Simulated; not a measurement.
Values are calculated unless marked as measured or tabulated.
All-electron atom: the hassium ion Hs11+ in [Rn] 5f11.

Level of theory: Dirac Kohn-Sham, PBE, spin-unpolarised, spherical densities, finite nucleus; open shells are shared between the two j in proportion to 2j + 1; Fermi nuclear charge, rms radius 5.97 fm (estimated from 0.836 A^(1/3) + 0.57 fm) (a radial shooting solver on a logarithmic mesh with Libxc functionals).

Energy parts (hartree):
| part | energy |
|---|---|
| total | -42827.1686 |
| kinetic | 58815.4556 |
| electron-nucleus | -115785.7239 |
| Hartree | 14788.2951 |
| exchange-correlation | -645.1954 |

Orbitals (lengths in bohr, moments of r in powers of bohr):
orbital     occ.  eigenvalue (hartree)      <r>      <r^2>
1s1/2          2             -6382.015  0.01052  0.0001601
2s1/2          2             -1279.401  0.04319   0.002289
2p1/2          2             -1244.520  0.03387   0.001498
2p3/2          4             -919.9705  0.04655   0.002647
3s1/2          2             -344.2002   0.1139    0.01503
3p1/2          2             -327.3409   0.1056    0.01319
3p3/2          4             -249.5332   0.1282    0.01916
3d3/2          4             -223.0844   0.1095    0.01408
3d5/2          6             -209.1832   0.1158    0.01562
4s1/2          2             -101.0636   0.2446    0.06777
4p1/2          2             -92.92671   0.2404    0.06603
4p3/2          4             -71.07639   0.2821    0.09045
4d3/2          4             -58.36273   0.2740    0.08647
4d5/2          6             -54.69709   0.2853    0.09356
4f5/2          6             -37.98305   0.2652    0.08129
4f7/2          8             -36.92065   0.2705    0.08444
5s1/2          2             -30.19036   0.4869     0.2653
5p1/2          2             -26.63102   0.4963     0.2769
5p3/2          4             -20.51395   0.5783     0.3753
5d3/2          4             -15.29213   0.6147     0.4277
5d5/2          6             -14.39251   0.6394     0.4625
5f5/2    4.71429              -8.26893   0.7435     0.6379
5f7/2    6.28571              -8.08212   0.7581     0.6629
6s1/2          2             -10.11655   0.9769      1.059
6p1/2          2              -8.81572    1.033      1.187
6p3/2          4              -7.37490    1.199      1.595

The highest occupied level is 6p3/2 at -200.68 eV. The electron density at the nucleus is 2.46e+07 e/bohr^3.

Timing: the calculation behind this needed 0.13 s on one thread (processor not recorded).
